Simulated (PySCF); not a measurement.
# Vertical ionisation of several complexes

Computed with PySCF 2.14.0, PBE, def2-SVP on the ligands and scalar-relativistic core potentials on the metal (def2; Stuttgart 1997 for actinides; CRENBL for Ra), no spin-orbit coupling, vacuum. One electron is taken off at the relaxed geometry; the lower of the one or two spin states computed is given. Charges are Mulliken's.

| compound | state | point group | M–first ligand (Å) | ionisation energy (eV) | −ε(HOMO) (eV) | state after | change of charge on M (e) | spin on M after (e) |
| --- | --- | --- | --- | --- | --- | --- | --- | --- |
| PbCl2(NH3) | singlet | Cs | 2.560 | 9.07 | 6.13 | doublet | 0.29 | 0.12 |
| HgH2(H2S) | singlet | Cs | 1.669 | 9.33 | 6.37 | doublet | 0.25 | 0.02 |
| Pb(NH2)2 | singlet | C2 | 2.175 | 7.70 | 4.66 | doublet | 0.39 | -0.09 |
| ThOSe | singlet | Cs | 1.871 | 7.82 | 4.85 | doublet | 0.56 | 0.06 |
| At(SH)3 | singlet | nearly Cs | 2.681 | 8.61 | 6.12 | doublet | 0.08 | -0.07 |

(1) What follows for compound Bi(CH3)I2, state singlet, point group Cs, M–first ligand (Å) 2.298?

One start shape was tried for each compound. Distances are means of the shortest metal–ligand contacts. Open shells may have lower solutions than those found.

Results:

(1) ionisation energy (eV): 8.47, −ε(HOMO) (eV): 6.04, state after: doublet, change of charge on M (e): 0.12, spin on M after (e): 0.03.

Timing: 19 timed runs behind this (inputs of 3 to 7 atoms) took 2.1 s to 2 min of wall time each (median 17 s), on 2 to 4 threads of various Arm Neoverse processors. The hosts were shared, so the times are rough.
